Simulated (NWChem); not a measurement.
Species: C$_{2}$H$_{5}$Cu; SMILES of its parts C=C.[CuH]

```xyz
8

Cu    -0.2246     0.6272     0.0000
H     -0.3891     2.1502     0.0000
C     -0.6876    -1.4192     0.0000
C      0.6662    -1.2726     0.0000
H     -1.2475    -1.5586     0.9309
H     -1.2475    -1.5586    -0.9309
H      1.2427    -1.2889    -0.9309
H      1.2427    -1.2889     0.9309
```
Atoms are numbered in this order, from 1.

Level: PBE0/def2-SVP (NWChem), optimised geometry, unscaled harmonic frequencies. 

**Question.** List the harmonic frequencies with IR intensities, and the thermochemistry.

**Answer.** 
```
frequency (cm⁻¹)  IR intensity (km/mol)
----------------  ---------------------
252                                70.0
322                                 4.0
351                                66.2
369                                37.6
467                                88.2
808                                 1.8
952                                12.9
959                                32.9
1016                                0.0
1206                                0.0
1326                                2.8
1433                               12.6
1623                                0.3
1770                               83.6
3146                                0.0
3157                                2.1
3246                                0.0
3263                                0.5
```

The zero-point energy is 36.7 kcal/mol. The thermal correction to the enthalpy at 298.15 K (with zero-point energy) comes out as 40.3 kcal/mol. The heat capacity Cv comes out as 16.1 cal/(mol K), the entropy at 298.15 K and 1 atm (symmetry number 2) is 68.3 cal/(mol K) and the dipole moment is 4.37 D.

Rigid rotor and harmonic oscillator.
